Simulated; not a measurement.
Level of theory: the program with frozen-core CCSD(T)/cc-pVTZ // PBE0-D4/def2-TZVP.

Input:
```yaml
crystal:
  periodic: [false, false, false]
  atoms:
    - { symbol: C, position_ang: [-0.135016, -1.158607, -0.526268] }
    - { symbol: C, position_ang: [-0.795533, -0.01225, -0.206255] }
    - { symbol: Si, position_ang: [0.050322, 1.739519, -0.615565] }
    - { symbol: Si, position_ang: [1.234579, -0.124932, -0.009772] }
    - { symbol: H, position_ang: [-0.503865, -2.172979, -0.589083] }
    - { symbol: H, position_ang: [-1.794652, 0.001672, 0.233667] }
    - { symbol: H, position_ang: [0.02172, 2.285078, 0.812444] }
    - { symbol: H, position_ang: [1.983124, -0.687263, 1.161699] }
basis:
  gaussian: { orbitals: cc-pVTZ }
correlation:
  method: ccsd_t
```

Output:

```
WARN dft: RAYON_NUM_THREADS=2 ignored (pool sized by the plan → 2); use --threads N
Functional definition: HF
1062 factors; integrals over basis functions are off by at most 1.1e-3 eV
mean field evaluation 1: about -17843.0167 eV, gradient 3.0e1 eV
mean field evaluation 2: about -17843.4044 eV, gradient 3.0e1 eV
mean field evaluation 4: about -17846.4561 eV, gradient 3.9e0 eV
mean field evaluation 8: about -17846.5628 eV, gradient 3.7e-1 eV
mean field evaluation 16: about -17846.5649 eV, gradient 2.7e-6 eV
mean field evaluation 32: about -17838.0219 eV, gradient 6.4e0 eV
mean field -17846.56493736 eV, -655.8491646119 hartree, gradient 2.7e-6 eV, S^2 0.000000; 0 other end points of the search recorded, 0 dependent functions left out
12 core orbitals not correlated
reference -17846.56493736 eV, -655.8491646119 hartree; 10, 10 occupied and 162, 162 virtual orbitals, 1062 factors
second order -14.86093644 eV of doubles, -0.00000000 eV of singles
cycle   1  -15.24113508 eV  change   -3.8e-1 eV  update   1.1e-1
cycle   2  -15.74553023 eV  change   -5.0e-1 eV  update   3.7e-2
cycle   3  -15.85724050 eV  change   -1.1e-1 eV  update   2.3e-2
cycle   4  -15.84764100 eV  change    9.6e-3 eV  update   7.9e-3
cycle   5  -15.84686565 eV  change    7.8e-4 eV  update   5.3e-3
cycle   6  -15.84758483 eV  change   -7.2e-4 eV  update   2.0e-3
cycle   7  -15.84699049 eV  change    5.9e-4 eV  update   8.5e-4
cycle   8  -15.84720758 eV  change   -2.2e-4 eV  update   3.3e-4
cycle   9  -15.84727414 eV  change   -6.7e-5 eV  update   1.3e-4
cycle  10  -15.84718258 eV  change    9.2e-5 eV  update   5.8e-5
cycle  11  -15.84722085 eV  change   -3.8e-5 eV  update   2.7e-5
cycle  12  -15.84723123 eV  change   -1.0e-5 eV  update   1.1e-5
perturbative correction -0.89547078 eV, -0.0329079442 hartree
Total energy: -17863.30763937 eV, -656.4644475622 hartree
```

Cost: roughly 60 core-seconds.
